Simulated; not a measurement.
Values are calculated unless marked as measured or tabulated.
Mc, configuration [Rn] 5f14 6d9 7s2 7p3 6f1 (a chosen configuration; the ground configuration is not known). Level of theory: scalar-relativistic Kohn-Sham, Wu-Cohen GGA, spin-unpolarised, spherical densities, point nucleus (a radial shooting solver on a logarithmic mesh with Libxc functionals).

Normalised radial functions P(r) = r R(r), r in bohr:

```
   r/bohr * 6s, o 6d, + 7s (the largest magnitude, 1.28, reaches the edge; | marks zero, & curves that meet)
0.0004367                             o+ *
 0.000631                             o+ *
 0.000919                             o+  *
 0.001328                             o + *
 0.001934                             o + *
 0.002794                             o +  *
 0.004037                             o + *
  0.00588                             o+ *
 0.008496                             &*
  0.01227                           *+o
  0.01788                        *  + |o
  0.02583                       *  +  | o
  0.03762                           *+|   o
  0.05436                             | +  o*
  0.07853                             |  + o  *
   0.1144                            &o
   0.1653                 *     o+    |
   0.2388                        o    &
   0.3478                             |     o+         *
   0.5025                           +*|         o
   0.7318  *                +     o   |
    1.057        * o                  |  +
    1.528           o           *     |                +
    2.225                    o       *|              +
    3.215                          o  *     +
    4.682                             &+
    6.765                             &
    9.775                             &
    14.24                             &
    20.57                             &
    29.72                             &
    43.28                             &
```

6s: eigenvalue -190.03 eV, 5 radial nodes at r = 0.00925, 0.0418, 0.110, 0.239, 0.495 bohr, <r> = 0.855 bohr, 90 % of the charge inside 1.20 bohr. 6d: eigenvalue -30.997 eV, 3 radial nodes at r = 0.114, 0.289, 0.669 bohr, <r> = 1.44 bohr, 90 % of the charge inside 2.11 bohr. 7s: eigenvalue -26.915 eV, 6 radial nodes at r = 0.00925, 0.0417, 0.110, 0.237, 0.477, 1.00 bohr, <r> = 1.97 bohr, 90 % of the charge inside 2.81 bohr.

Time and hardware: the calculation behind this needed 0.66 s on one thread (processor not recorded).
